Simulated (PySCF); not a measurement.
Species: C4H7N3S.
Bonds: C1–S2, S2–C3, C3–C4 (aromatic), C4–N5 (aromatic), N5–C6, N5–N7 (aromatic), N7–N8 (aromatic), C3–N8 (aromatic). Hydrogens: H9, H10, H11 on C1; H12 on C4; H13, H14, H15 on C6.

Definitions: NICS(0) = −σiso at the ring centroid; NICS(1) = −σiso and NICS(1)zz = −σzz at ±1 Å along the ring normal z. Level: GIAO PBE0/pcSseg-1 (PySCF, non-relativistic, gas phase) on the GFN2-xTB geometry, one conformer.

Ring bond lengths (Å), with Mayer bond orders in brackets: C3–C4 1.383 (1.39), C4–N5 1.353 (1.14), N5–N7 1.323 (1.20), N7–N8 1.281 (1.45), N8–C3 1.350 (1.31).

Question: What do the NICS probes read (ppm)?

Answer: 
```json
{"ring": "C3–C4–N5–N7–N8", "type": "5-membered ring with 3 N; formal bonds all aromatic", "NICS(0)": "-12.3", "NICS(1), two faces": "-12.5 / -12.6", "NICS(1)zz, two faces": "-30.9 / -30.9", "rms pucker (Å)": "0.00", "centre to ring atoms, mean (Å)": "1.14"}
```

Question: What can be read from them?

Answer: 
- C3–C4–N5–N7–N8: mean NICS(1)zz -30.9 ppm, shielded, aromatic by this magnetic criterion (flat ring, no four-coordinate atom).

Question: What does the geometric index give? HOMA = 1 − mean of α(R − Ropt)² over the ring bonds, with Krygowski's 1993 parameters (CC: Ropt 1.388 Å, α 257.7 Å⁻²; CN: Ropt 1.334 Å, α 93.52 Å⁻²; NN: Ropt 1.309 Å, α 130.33 Å⁻²).

Answer: 
- C3–C4–N5–N7–N8: HOMA 0.96; the largest term is that of N7–N8, α(R − Ropt)² = 0.10. The geometric and the magnetic index point the same way.

Question: Give the inner angles of the rings and the Hirshfeld charges of the ring atoms.

Answer: 
- C3–C4–N5–N7–N8: C3 108.0° (-0.017 e), C4 103.9° (-0.046 e), N5 110.0° (+0.047 e), N7 109.3° (-0.082 e), N8 108.8° (-0.138 e); sum 540.0° against 540° for a flat convex ring.

Time: 28 s; peak memory 0.80 GiB. Hardware: one thread of an Arm Neoverse V1, no GPU, shared host with 32 logical CPUs at a one-minute load of 21. This is the whole shielding run at PBE0/pcSseg-1, SCF included.

Conformer computed: `[CH3:1][S:2][c:3]1[cH:4][n:5]([CH3:6])[n:7][n:8]1`: C1–S2–C3–C4 179°.
